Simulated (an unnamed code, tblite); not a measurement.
Cost and result up the ladder for Al(NHMe2)Me3 (C5H16AlN) (23 atoms). Charge 0, multiplicity 1. Geometry: PBE0-D4/def2-SVP.

```xyz
23

Al   -0.142    0.877    0.263
N    -0.139   -1.192   -0.059
C     1.110   -1.825    0.368
C    -0.501   -1.538   -1.435
H    -0.888   -1.509    0.560
H     1.303   -1.583    1.421
H     1.939   -1.424   -0.232
H     1.079   -2.920    0.242
H    -0.561   -2.630   -1.580
H    -1.467   -1.082   -1.685
H     0.257   -1.132   -2.118
C     1.264    1.502   -0.992
H     1.392    2.594   -0.885
H     1.024    1.329   -2.056
H     2.261    1.064   -0.804
C     0.284    0.946    2.203
H    -0.357    0.291    2.821
H     0.118    1.970    2.584
H     1.333    0.700    2.445
C    -2.028    1.304   -0.202
H    -2.767    0.664    0.315
H    -2.252    1.255   -1.282
H    -2.263    2.338    0.108
```

The unnamed code on 2 threads of AMD EPYC 7R13 on a shared host and a share (18 GiB) of an NVIDIA H100 80GB HBM3; xTB runs through tblite. Times are rough, summed over both states, and most runs start from the orbitals of an earlier one. PBE0-D4/def2-TZVP serves as the yardstick here, not as an exact answer. The other state is a doublet.

The xTB rows come from tblite.

Run but left out: PBE-D4/def2-TZVP (charge +1 doublet: an occupied level 0.26 eV above an empty one).

Raw xTB energies of ions are shifted by several eV.

```csv
level,functions,wall time,vertical IE (eV),difference from PBE0-D4/def2-TZVP (eV)
GFN2-xTB,49,-,11.79,3.15
GFN1-xTB,65,-,13.00,4.35
PBE0-D4/def2-TZVP,319,4.9 s,8.64,0.00
BHLYP-D4/def2-TZVP,319,7.3 s,8.81,0.16
```
